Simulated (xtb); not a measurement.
H$_{9}$PSi$_{3}$, triplet, at the geometry of the source list (a higher spin typed on purpose: for a closed-shell molecule this is an excited state); GFN2-xTB with ALPB(water) in xtb.

Starting point, a job that works:

Here is a job for xtb.
```
$ xtb mol.xyz --gfn 2 --chrg 0 --uhf 2 --alpb water --json

# file mol.xyz
13

Si    -0.67310000     1.76730000    -0.64830000
P      0.24000000    -0.23330000    -0.97070000
Si     1.93000000    -0.21970000     0.47290000
Si    -1.21900000    -1.58440000     0.02230000
H      0.29470000     2.75260000    -1.12500000
H     -0.98700000     2.02670000     0.76020000
H     -1.90120000     1.80100000    -1.43910000
H      2.88610000     0.77450000    -0.00870000
H      2.50540000    -1.56260000     0.45900000
H      1.50880000     0.12150000     1.83530000
H     -0.62950000    -2.92110000     0.01040000
H     -2.44460000    -1.53560000    -0.77150000
H     -1.51050000    -1.18700000     1.40320000
```

It converges to -12.14802 Eh.

Edit:
```diff
-$ xtb mol.xyz --gfn 2 --chrg 0 --uhf 2 --alpb water --json
+$ xtb mol.xyz --gfn 3 --chrg 0 --uhf 2 --alpb water --json
```

Problem. What happens when this is run?

Solution. --gfn 3 names no method. The program accepts it and gives the same energy as the correct input, -12.14802 Eh, so here the slip does no harm.

Edit:
```diff
-$ xtb mol.xyz --gfn 2 --chrg 0 --uhf 2 --alpb water --json
+$ xtb mol.xyz --gfn 2 --chrg 0 --uhf 3 --alpb water --json
```

Problem. What happens when this is run?

Solution. --uhf was given the multiplicity, not the number of unpaired electrons. The program accepts it and gives the same energy as the correct input, -12.14802 Eh, so here the slip does no harm.

Edit:
```diff
-$ xtb mol.xyz --gfn 2 --chrg 0 --uhf 2 --alpb water --json
+$ xtb mol.xyz --gfn 2 --chrg 0 --uhf 2 --alpb water --optimise --json
```

Problem. Predict the outcome of the edited job.

Solution. An option is misspelt. The program ignores the option; the run is otherwise unchanged.

Edit:
```diff
 # file mol.xyz
-13
+12
-H     -1.90120000     1.80100000    -1.43910000
```

Problem. What happens when this is run?

Solution. The line of atom 7 (H) was lost. The run ends without an error, but with the wrong result: -11.74571 Eh against -12.14802 Eh for the correct input (252.5 kcal/mol, between two different formulas). What was run is the radical H$_{8}$PSi$_{3}$, which has an odd number of electrons and so cannot be a triplet, despite --uhf 2. With both molecule and spin state changed, the output even looks healthier: gap 2.69 eV in place of 0.00 eV; gradient norm 0.007 Eh/bohr in place of 0.052 Eh/bohr.
